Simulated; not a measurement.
A geometry optimisation was started from the structure below. C2Ge2, start arrangement: centred triangle, atoms in the order Ge-C-Ge-C.

```xyz
4

Ge     0.0000     0.0000     0.0000
C      2.2055     0.0000     0.0000
Ge    -1.1028     1.9100     0.0000
C     -1.1028    -1.9100     0.0000
```
Charge 0, spin multiplicity 1.

Does this structure survive relaxation with PBE0-D3(BJ)/def2-TZVP, restricted as run, and what comes out?

After 16 energy evaluations the energy has fallen by 6.64 eV and the atoms rearrange to a network that is three-dimensional, 5 bonds (2 C with 2 neighbours, 2 Ge with 3 neighbours). Against the start: Newly counted as bonds: C2–Ge3 (3.82 → 1.95 Å), Ge3–C4 (3.82 → 1.95 Å). The end point (C2v): minimum.

Final geometry:
```xyz
4

Ge     0.6135    -1.0627     0.1553
C      1.2900     0.7440    -0.1495
Ge    -0.6142     1.0639     0.1437
C     -1.2894    -0.7452    -0.1495
```

Another start of this set ends 4.17 eV lower at this level ([C]1=[Ge]2[Ge]=[C]12; Cs). The run left the plane of its flat start without a push: numerical noise or an electronic solution of lower symmetry broke it. The multiplicity was held at 1; other spin states were not compared, and one may lie lower. Bonds are judged by distance (1.2 times the sum of covalent radii, 1.32 for bridging hydrogen, 1.5 where pieces are held stiffly; atoms across a flat four-ring of two O, N, S or halogen bridges, and doubly bridged s-block atoms, are not joined).
